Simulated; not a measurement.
Input:

Input:
```yaml
crystal:
  periodic: [false, false, false]
  atoms:
    - {symbol: C, position_ang: [0.00444035, -0.01369454, -0.61558859]}
    - {symbol: Cl, position_ang: [1.50876048, 0.02454684, 0.11902958]}
    - {symbol: Cl, position_ang: [-1.51032767, -0.01971347, 0.09823698]}
basis:
  gaussian:
    orbitals: def2-TZVPD
hamiltonian:
  xc: {name: B3LYP}
total_charge: 1
magnetization: {spin_polarized: true, initial_magnetization: 1}
```

### Question
What final total energy does it print?

### Answer
-958.12647 Eh (B3LYP/def2-TZVPD). The basis has 129 functions.

This state (charge 1, doublet) is run at the relaxed geometry of the species with charge 0 and multiplicity 3.
